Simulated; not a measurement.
Reactions of C3H9Ga (`C[CH](C)[GaH2]`).

Calculated with an electronic-structure code (gas phase, PBE0-D4/def2-TZVP geometries, no zero-point term in ΔE). CBS: MP2 limit from def2 TZ/QZ plus the TZ coupled-cluster correction, frozen cores. This one scheme is used for every species, atoms too. DFT in def2-TZVPP. Open shells (•) are unrestricted, without spin–orbit coupling. Spin–orbit coupling would lower the free atoms: a little for C; clearly for Ga. Elements past krypton have def2 core potentials. Bonds to Ga, Zr are less sure, by a few kJ/mol each and by 10 to 20 or more in all where they break to atoms, as the def2 sets lack core-valence functions. Scalar relativity is left out up to krypton. One conformer a species, not always the lowest. Close contacts that the SMILES don't draw, and that count in the energies: Ga···N 2.54 Å in `C[CH](N)[GaH2]`; Ga···S 2.53 Å in `S[PH][GaH2]`.

```
                                                                                 reaction  ωB97M-V (kcal/mol)  CCSD/CBS(def2) (kcal/mol)  PBE-D4 (kcal/mol)  B2PLYP (kcal/mol)
                                                     `C[CH](C)[GaH2]` → 3 C• + Ga• + 9 H•              1085.7                     1075.9             1094.9             1073.4
                                            `C[CH](C)[GaH2]` + H₂S → `[SH][GaH2]` + `CCC`               -32.0                      -31.5              -32.1              -33.3
                                          `C[CH](C)[GaH2]` + NH₃ → `C[CH](N)[GaH2]` + CH₄                 6.8                        7.9                3.9                6.0
                                                     `C[CH](C)[GaH2]` → `[GaH3]` + `C=CC`                26.0                       26.9               27.3               23.2
                                   `C[CH](C)[GaH2]` + `C=CNC` → `C=CN[CH2][GaH2]` + `CCC`               -12.4                      -10.6              -13.8              -11.5
                                                 `C[CH](C)[GaH2]` → `C[CH]C`• + `[GaH2]`•                69.6                       72.2               67.0               66.3
`C[CH](C)[GaH2]` + `[OH][Zr]([OH])([OH])[Cl]` → `CC(C)[O][Zr]([OH])([OH])[Cl]` + `[GaH3]`                 5.7                        7.6                6.3                5.4
                                          `C[CH](C)[GaH2]` + `PP` → `P[PH][GaH2]` + `CCC`               -18.5                      -18.4              -21.2              -18.8
                                            `C[CH](C)[GaH2]` + HCl → `CC(C)Cl` + `[GaH3]`                 3.3                        5.5                4.1                3.5
                                          `C[CH](C)[GaH2]` + `PS` → `S[PH][GaH2]` + `CCC`               -21.5                      -20.8              -24.1              -21.7
```

**Question.** Give the CCSD(T)/CBS values in the same order. (Best estimate.)

**Answer.** The program gave: 1087.1, -31.2, 7.1, 27.5, -12.2, 74.8, 7.5, -19.3, 5.6, -21.9 kcal/mol.

Largest T1 diagnostic: 0.016, for `[OH][Zr]([OH])([OH])[Cl]`.

Wall-clock times of runs on species here (2 to 17 atoms): PBE-D4/def2-TZVPP single point (21 runs), 0.2 to 6.5 s each on 2 to 4 threads, plus one NVIDIA H100 GPU for 2 of the runs; PBE0-D4/def2-TZVPP single point (21 runs), 0.2 to 7 s each on 2 to 4 threads, plus one NVIDIA H100 GPU for 2 of the runs; B97M-V/def2-TZVPP single point (20 runs), 0.55 to 16 s each on 2 to 4 threads, plus one NVIDIA H100 GPU for one of the runs; CCSD(T)/def2-TZVPP single point (21 runs), 0.25 s to 6.8 min each on 2 to 4 threads, plus one NVIDIA H100 GPU for 3 of the runs; PBE0-D4/def2-TZVP relaxation (21 runs), 0.6 s to 3 min each on 2 to 4 threads, plus one NVIDIA H100 GPU for 3 of the runs; PBE0-D4/def2-TZVP vibrational analysis (18 runs), 1.5 s to 3.4 min each on 2 to 4 threads, plus one NVIDIA H100 GPU for one of the runs. They ran on various AMD EPYC and Arm Neoverse processors (where recorded). Some hosts and some GPUs were shared, and the program was a development build.
